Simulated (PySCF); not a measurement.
A PySCF script (with the pyscf-properties extension) for the NMR shieldings of SMILES NCC1=CC=CC=C1Cl, C7H8ClN, on a GFN2-xTB geometry:

```python
import basis_set_exchange as bse
import numpy as np
from pyscf import gto, dft
from pyscf.prop import nmr

atoms = """
N     2.315240    0.398946    1.193852
C     1.826881    0.617337   -0.160129
C     0.393580    0.182537   -0.357483
C     0.097674   -1.030746   -0.967960
C    -1.205865   -1.476970   -1.091250
C    -2.247430   -0.709599   -0.599022
C    -1.981184    0.501730    0.014165
C    -0.671027    0.934066    0.133523
Cl   -0.374617    2.455641    0.916587
H     1.787057    0.965718    1.849317
H     2.192915   -0.574074    1.456374
H     2.475604    0.058622   -0.839768
H     1.931955    1.682630   -0.381240
H     0.910257   -1.630465   -1.352255
H    -1.407667   -2.422715   -1.571161
H    -3.267290   -1.050843   -0.689707
H    -2.783080    1.110216    0.402642
"""
names = dict.fromkeys(["N", "C", "Cl", "H"], "pcSseg-1")
basis = {el: gto.basis.parse(bse.get_basis(n, elements=[el], fmt="nwchem")) for el, n in names.items()}
mol = gto.M(atom=atoms, basis=basis, charge=0, verbose=0)
mf = dft.RKS(mol, xc="PBE0")
mf.grids.level = 2
mf.grids.alignment = dft.numint.BLKSIZE   # the property module wants whole blocks of grid points
mf.conv_tol = 1e-9
mf.kernel()

calc = nmr.RKS(mf)   # GIAO
C = mf.mo_coeff
Co = C[:, mf.mo_occ > 0]
resp = mf.gen_response(singlet=True, hermi=2)
def vind(x):   # induced exchange potential for any number of trial vectors
    d = np.einsum("pi,xij,qj->xpq", C, 2 * x.reshape(-1, C.shape[1], Co.shape[1]), Co, optimize=True)
    return np.einsum("xpq,pi,qj->xij", resp(d - d.transpose(0, 2, 1)), C, Co, optimize=True).ravel()
mo1, _ = nmr.rhf.solve_mo1(calc, with_cphf=vind)
sigma = calc.kernel(mo1)
for i, s in enumerate(sigma):   # ppm
    w = np.linalg.eigvalsh((s + s.T) / 2)
    print("%2d %-2s iso %8.1f  s11 %8.1f  s22 %8.1f  s33 %8.1f" % (i, mol.atom_pure_symbol(i), w.mean(), *w))
```

**Question.** What are the results?

**Answer.** 
```
 0 N  iso    220.4  s11    199.3  s22    220.1  s33    241.8
 1 C  iso    135.2  s11    114.9  s22    138.1  s33    152.6
 2 C  iso     36.7  s11    -45.5  s22    -11.3  s33    166.9
 3 C  iso     52.8  s11    -48.6  s22     46.4  s33    160.5
 4 C  iso     54.0  s11    -54.3  s22     38.9  s33    177.4
 5 C  iso     53.7  s11    -53.9  s22     40.8  s33    174.3
 6 C  iso     50.6  s11    -48.5  s22     44.1  s33    156.2
 7 C  iso     42.2  s11    -49.1  s22     59.3  s33    116.5
 8 Cl iso    747.1  s11    572.5  s22    687.4  s33    981.4
 9 H  iso     29.9  s11     21.5  s22     30.7  s33     37.6
10 H  iso     31.5  s11     25.2  s22     29.5  s33     39.6
11 H  iso     28.1  s11     22.8  s22     27.8  s33     33.6
12 H  iso     27.3  s11     23.8  s22     27.4  s33     30.7
13 H  iso     24.3  s11     20.5  s22     23.7  s33     28.6
14 H  iso     24.2  s11     20.9  s22     25.0  s33     26.8
15 H  iso     24.2  s11     20.8  s22     25.1  s33     26.8
16 H  iso     24.1  s11     19.6  s22     23.3  s33     29.2
```

These numbers come from an equivalent density-fitted implementation of the same equations, which agrees with the script to about 0.01 ppm for H and up to a few tenths of a ppm for heavy atoms, so last digits may differ.

**Question.** Turn these shieldings into chemical shifts. Chemical shifts δ = σref − σ; NH3 for ¹⁵N (267.73 ppm); TMS for ¹³C (186.93 ppm), ¹H (31.72 ppm); ³⁵Cl (949.78 ppm) vs HCl, all at this level.

**Answer.** Averaging equivalent atoms: N 0: 47.3; C 2: 150.2; C 7: 144.7; C 6: 136.3; C 3: 134.1; C 5: 133.2; C 4: 132.9; C 1: 51.7; Cl 8: 203; H 16: 7.66; H 15: 7.48; H 14: 7.47; H 13: 7.46; H 11/12: 4.02; H 9/10: 1.03 ppm. Experimental scales use liquid or dissolved standards, which lie at an offset from isolated NH3 (liquid NH3: subtract about 20 ppm).

Size and cost of the density-fitted run: 200 basis functions, 26 s wall time on 1 thread of an x86-64 server CPU, shared host.
